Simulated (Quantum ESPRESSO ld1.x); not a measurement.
The numbers below are computed, except where a source is named.
Species: Pa IV. Configuration: [Rn] 5f1 6d1 (not the ground configuration).

Level of theory: Dirac Kohn-Sham, revPBE, spin-unpolarised, spherical densities, point nucleus; open shells are shared between the two j in proportion to 2j + 1 (ld1.x of Quantum ESPRESSO 7.5).

Energy parts (eV):
part                    energy
total                  -742900
kinetic                 906413
electron-nucleus      -1911831
Hartree                 275274
exchange-correlation    -12757

Orbitals (lengths in bohr, moments of r in powers of bohr; r(90%) holds 90 % of the orbital's charge):
| orbital | occ. | eigenvalue (eV) | r(90%) |
|---|---|---|---|
| 1s1/2 | 2 | -112823 | 0.0256 |
| 2s1/2 | 2 | -21004.2 | 0.0908 |
| 2p1/2 | 2 | -20240.8 | 0.0788 |
| 2p3/2 | 4 | -16613.4 | 0.0922 |
| 3s1/2 | 2 | -5301.65 | 0.221 |
| 3p1/2 | 2 | -4956.26 | 0.213 |
| 3p3/2 | 4 | -4122.88 | 0.238 |
| 3d3/2 | 4 | -3576.48 | 0.213 |
| 3d5/2 | 6 | -3406.54 | 0.220 |
| 4s1/2 | 2 | -1360.90 | 0.466 |
| 4p1/2 | 2 | -1206.08 | 0.470 |
| 4p3/2 | 4 | -990.050 | 0.521 |
| 4d3/2 | 4 | -743.613 | 0.531 |
| 4d5/2 | 6 | -703.788 | 0.546 |
| 4f5/2 | 6 | -380.305 | 0.559 |
| 4f7/2 | 8 | -370.038 | 0.567 |
| 5s1/2 | 2 | -320.481 | 0.963 |
| 5p1/2 | 2 | -261.055 | 1.01 |
| 5p3/2 | 4 | -210.730 | 1.12 |
| 5d3/2 | 4 | -123.895 | 1.29 |
| 5d5/2 | 6 | -116.430 | 1.33 |
| 5f5/2 | 0.428571 | -27.8335 | 2.23 |
| 5f7/2 | 0.571429 | -27.0106 | 2.28 |
| 6s1/2 | 2 | -70.6034 | 2.11 |
| 6p1/2 | 2 | -53.1467 | 2.35 |
| 6p3/2 | 4 | -44.3011 | 2.64 |
| 6d3/2 | 0.4 | -23.6809 | 3.63 |
| 6d5/2 | 0.6 | -22.8265 | 3.75 |

The highest occupied level is 6d5/2 at -22.826 eV. Summed over all electrons, <r^2> = 55.53 bohr^2, which gives a Langevin (diamagnetic) susceptibility term of -44 x 10^-6 cm^3/mol. The density falls to 0.001 e/bohr^3 at r = 3.86 bohr.

The run behind this took 0.94 s (wall time) on one thread (processor not recorded).
